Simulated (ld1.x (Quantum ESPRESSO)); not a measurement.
## LDA (PZ) ultrasoft dataset for bromine (Br), scalar-relativistic all-electron reference.

Br (Z = 35), ultrasoft, made with ld1.x (Quantum ESPRESSO) 7.5 (LDA (PZ), scalar-relativistic). Core [Ar] 3d10, reference 4s2 4p5. Waves: 4s (bound): rcut 0.95, rcutus 1.20 bohr; 4s channel at 2.1 Ry: rcut 0.95, rcutus 1.20 bohr; 4p (bound): rcut 1.40, rcutus 1.90 bohr; 4p channel at 0.3 Ry: rcut 1.40, rcutus 1.90 bohr. Local part: all-electron potential smoothed inside 1.20 bohr (lloc = -1). Core correction: a·sin(br)/r model core inside 0.80 bohr. Augmentation charge: PSQ, inside the norm-conserving radii.

All-electron outer shells of the reference configuration (LDA (PZ), scalar-relativistic, ld1.x):

```csv
shell,level (eV),outermost node (bohr),outermost maximum (bohr)
3p,-173.21,0.21,0.48
3d,-67.00,–,0.43
4s,-20.32,0.67,1.41
4p,-8.01,0.70,1.66
```

Question: Does this generation succeed?

Answer: No. ld1.x (Quantum ESPRESSO) 7.5 stopped with "run_pseudo: Errors in PS-KS equation": the pseudo-atom solver did not find the valence states with the expected number of nodes, which is the usual sign of a ghost state. Before that it printed "Warning: n=1, l=0 expected 0 nodes, found 1".

Cost: the calculation behind this lasted 0.85 s of wall time on one thread (processor not recorded).
